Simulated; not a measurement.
A geometry optimisation was started from the structure below. C2H10Ge2 (intended: SMILES [CH3][GeH2][GeH2][CH3]), flat 2D drawing with 0.05 A of noise.

```xyz
14

C      3.1188    -0.0352     0.0845
Ge     1.0074     0.0333    -0.0782
Ge    -1.0332    -0.0131    -0.0048
C     -3.1659     0.0584    -0.0266
H      3.1451    -1.2057    -0.0108
H      3.1341     1.1117    -0.0437
H      4.2059     0.0085     0.1276
H      1.0458    -1.5610    -0.0067
H      1.0483     1.5445    -0.0456
H     -0.9571    -1.4945    -0.0243
H     -1.0623     1.5906    -0.0473
H     -3.1541     1.1095     0.0697
H     -3.1052    -1.0982    -0.0357
H     -4.2275    -0.0489     0.0418
```
Charge 0, spin multiplicity 1.

Calculation: B3LYP (VWN5)/def2-TZVP, restricted.

After 30 energy evaluations the energy has fallen by 336.1 kcal/mol and the intended bonds are there. The end point (C2): minimum.

Final geometry:
```xyz
14

C      2.1806    -0.1701     0.7379
Ge     1.1466     0.4498    -0.8295
Ge    -1.1392    -0.4335    -0.8483
C     -2.1870     0.1559     0.7216
H      2.2473    -1.2581     0.7410
H      3.1893     0.2421     0.7040
H      1.7027     0.1541     1.6624
H      1.8810     0.0208    -2.1203
H      1.1026     1.9961    -0.8215
H     -1.0952    -1.9797    -0.8702
H     -1.8620     0.0207    -2.1370
H     -2.2531     1.2437     0.7458
H     -3.1957    -0.2547     0.6703
H     -1.7178    -0.1871     1.6438
```

Bonds are judged by distance (1.2 times the sum of covalent radii, 1.32 for bridging hydrogen, 1.5 where pieces are held stiffly; atoms across a flat four-ring of two O, N, S or halogen bridges, and doubly bridged s-block atoms, are not joined).
